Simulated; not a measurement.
Kinetic energies: the exact non-interacting value of the Kohn-Sham orbitals and orbital-free approximations, as 100 (|E| - |E exact|)/|E exact|, negative where the magnitude is too small. Species: Hs2+ [Rn] 5f14 6d5 7s1; Ne [Ne]. Calculated with a radial shooting solver on a logarithmic mesh with Libxc functionals: non-relativistic Kohn-Sham, PBE, spin-polarised, spherical densities, point nucleus. Every spin shell is full or empty, so the densities are truly spherical. Functionals are evaluated on that one density, not self-consistently.

| functional | Hs2+ | Ne |
|---|---|---|
| exact (hartree) | 37552.0 | 128.563 |
| Thomas-Fermi | -4.18 | -8.55 |
| von Weizsacker | -68.01 | -29.74 |
| TF + vW | +27.81 | +61.71 |
| TF + vW/5 | +2.22 | +5.50 |
| LC94 | +0.04 | -0.17 |
| APBEK | +0.06 | -0.03 |
| revAPBEK | +0.17 | +0.45 |
| Perdew 92 | -0.62 | -0.73 |
| LKT | +14.23 | +36.57 |
| DePristo-Kress | -0.19 | -0.41 |
| Ernzerhof | -0.44 | +0.16 |

Run times: of two timed runs behind this, the shorter took 0.18 s of wall time and the longer 0.58 s, on one thread (processor not recorded).
